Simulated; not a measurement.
Neutral meitnerium, 109 electrons, occupied as [Rn] 5f14 6d7 7s2 (a chosen configuration; the ground configuration is not known). Method: scalar-relativistic Kohn-Sham, LDA (Slater exchange, Perdew-Wang correlation), spin-polarised, spherical densities, finite nucleus; open shells are filled with parallel spins first (spin-orbit coupling, left out, can overturn this in heavy ions); Fermi nuclear charge, rms radius 6.02 fm (estimated from 0.836 A^(1/3) + 0.57 fm); computed with a radial shooting solver on a logarithmic mesh with Libxc functionals.

Radial electron density D(r) = 4 pi r^2 rho(r):

| r (bohr) | D(r) (e/bohr) | spin D(r) |
|---|---|---|
| 0.002216 | 116.1 | 0.0000101 |
| 0.003027 | 141.5 | -0.00000633 |
| 0.004135 | 161.4 | -0.0000511 |
| 0.005649 | 169.5 | -0.000152 |
| 0.00778 | 162.2 | -0.000344 |
| 0.01063 | 147.3 | -0.000575 |
| 0.01452 | 145.2 | -0.000399 |
| 0.01984 | 173.9 | 0.00201 |
| 0.0271 | 216.4 | 0.0117 |
| 0.03702 | 221.2 | 0.0376 |
| 0.05099 | 184.8 | 0.0817 |
| 0.06965 | 192.4 | 0.103 |
| 0.09516 | 224.6 | 0.0420 |
| 0.13 | 176.5 | -0.00979 |
| 0.1776 | 155.6 | 0.123 |
| 0.2426 | 168.3 | 0.132 |
| 0.3341 | 93.29 | 0.00978 |
| 0.4565 | 68.50 | 0.344 |
| 0.6236 | 62.19 | 0.152 |
| 0.852 | 35.48 | 0.0930 |
| 1.164 | 19.33 | 1.34 |
| 1.603 | 9.602 | 1.99 |
| 2.19 | 4.516 | 1.28 |
| 2.992 | 1.816 | 0.434 |
| 4.087 | 0.4665 | 0.0699 |
| 5.583 | 0.06028 | 0.00299 |
| 7.628 | 0.003180 | -0.000203 |

D(r) has 5 maxima, at r = 0.00569, 0.0326, 0.0944, 0.222, 0.511 bohr, and minima at 0.0129, 0.0579, 0.161, 0.428 bohr, inside which lie 1.78, 10.59, 30.31, 62.85 electrons.

Timing: the calculation behind this needed 0.4 s of wall time on one thread (processor not recorded).
